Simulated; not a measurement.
Species: neutral moscovium. Configuration: [Rn] 5f14 6d10 7s2 7p3 (a chosen configuration; the ground configuration is not known). Calculated with a radial shooting solver on a logarithmic mesh with Libxc functionals: scalar-relativistic Kohn-Sham, PBEsol, spin-polarised, spherical densities, finite nucleus; open shells are filled with parallel spins first (spin-orbit coupling, left out, can overturn this in heavy ions); Fermi nuclear charge, rms radius 6.1 fm (estimated from 0.836 A^(1/3) + 0.57 fm).

Radial electron density D(r) = 4 pi r^2 rho(r):

| r (bohr) | D(r) (e/bohr) | spin D(r) |
|---|---|---|
| 0.001349 | 103.8 | -0.000282 |
| 0.001583 | 117.3 | -0.000293 |
| 0.001858 | 131.2 | -0.000288 |
| 0.00218 | 144.9 | -0.000259 |
| 0.002559 | 157.9 | -0.000191 |
| 0.003003 | 169.3 | -0.0000658 |
| 0.003524 | 178.3 | 0.000142 |
| 0.004135 | 184.0 | 0.000466 |
| 0.004853 | 185.8 | 0.000952 |
| 0.005695 | 183.2 | 0.00165 |
| 0.006683 | 176.8 | 0.00263 |
| 0.007842 | 167.9 | 0.00395 |
| 0.009277 | 158.5 | 0.00575 |
| 0.01089 | 152.9 | 0.00785 |
| 0.01278 | 154.0 | 0.0102 |
| 0.01499 | 164.3 | 0.0125 |
| 0.01759 | 183.7 | 0.0143 |
| 0.02065 | 208.5 | 0.0149 |
| 0.02423 | 231.2 | 0.0134 |
| 0.02843 | 243.2 | 0.00938 |
| 0.03337 | 238.9 | 0.00343 |
| 0.03916 | 220.5 | -0.00247 |
| 0.04595 | 199.8 | -0.00495 |
| 0.05392 | 192.1 | -0.000973 |
| 0.06328 | 205.5 | 0.00918 |
| 0.07485 | 231.5 | 0.0200 |
| 0.08784 | 243.5 | 0.0210 |
| 0.1031 | 226.7 | 0.0103 |
| 0.121 | 191.5 | -0.00120 |
| 0.142 | 168.2 | 0.00390 |
| 0.1666 | 174.3 | 0.0256 |
| 0.1955 | 190.2 | 0.0371 |
| 0.2294 | 181.3 | 0.0185 |
| 0.2692 | 140.5 | -0.00226 |
| 0.3159 | 97.37 | 0.0210 |
| 0.3708 | 79.56 | 0.0691 |
| 0.4351 | 81.60 | 0.0636 |
| 0.5106 | 80.48 | 0.000366 |
| 0.604 | 66.12 | -0.00340 |
| 0.7088 | 48.57 | 0.110 |
| 0.8318 | 35.65 | 0.207 |
| 0.9761 | 27.58 | 0.136 |
| 1.145 | 21.41 | -0.0426 |
| 1.344 | 15.78 | -0.0899 |
| 1.577 | 10.93 | 0.154 |
| 1.851 | 7.215 | 0.610 |
| 2.172 | 4.619 | 1.04 |
| 2.549 | 2.918 | 1.24 |
| 2.992 | 1.831 | 1.17 |
| 3.511 | 1.118 | 0.901 |
| 4.153 | 0.6113 | 0.559 |
| 4.873 | 0.3004 | 0.290 |
| 5.719 | 0.1252 | 0.124 |
| 6.711 | 0.04337 | 0.0432 |
| 7.876 | 0.01204 | 0.0120 |
| 9.242 | 0.002545 | 0.00254 |
| 10.85 | 0.0003899 | 0.000390 |

D(r) has 5 maxima, at r = 0.00478, 0.0296, 0.0871, 0.203, 0.468 bohr, and minima at 0.0116, 0.0531, 0.148, 0.386 bohr, inside which lie 1.77, 10.48, 30.18, 62.90 electrons.

Time and hardware: the calculation behind this took 0.37 s (wall time) on one thread (processor not recorded).
